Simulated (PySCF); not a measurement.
Static polarisabilities and like-pair C6 coefficients by linear response at CAM-B3LYP/def2-SVPD (PySCF, frozen core in the response, non-relativistic, gas phase), PBE0-D3(BJ)/def2-SVP geometries, one conformer each; atomic units unless stated.

```tsv
label	species	α	C6
P	`CCS[C@H](C)CC`	96.3	3880
Q	`CC(C)=NC(C)C`	84.2	3015
R	`[BH3-][P@+]1(C)C([SiH3])=C1OC`	124.6	5563
S	`CCSC(C)(C)C`	97.0	3912
T	`C=COC(=C)CC(F)(F)F`	81.8	2907
U	`C1OC=C(C(F)(F)F)CC1`	74.2	2647
```

**Question.** Estimate the unlike-pair coefficients by the rule C6(AB) = 2·C6(AA)·C6(BB) / [C6(AA)·αB/αA + C6(BB)·αA/αB], and compare with the geometric mean, for PS, PT, PU, QT, QU, RT, RU and TU.

**Answer.** 
```tsv
pair	combination rule	geometric mean	ratio
PS	3896	3896	1.000
PT	3358	3358	1.000
PU	3197	3205	0.998
QT	2961	2961	1.000
QU	2820	2825	0.998
RT	4003	4022	0.995
RU	3796	3837	0.989
TU	2770	2774	0.999
```

The rule is exact for one-pole polarisabilities and never exceeds the geometric mean; the two meet where both partners have the same effective excitation energy. These unlike-pair values are estimates, not computed integrals.

Time and hardware: 6 timed runs behind this (TDDFT CAM-B3LYP/def2-SVPD; inputs of 17 to 21 atoms) took 62 s to 8.6 min of wall time each (median 2.3 min), on one thread of Arm Neoverse V1 or Intel Xeon Platinum 8488C (where recorded). Some hosts were shared, so the times are rough.
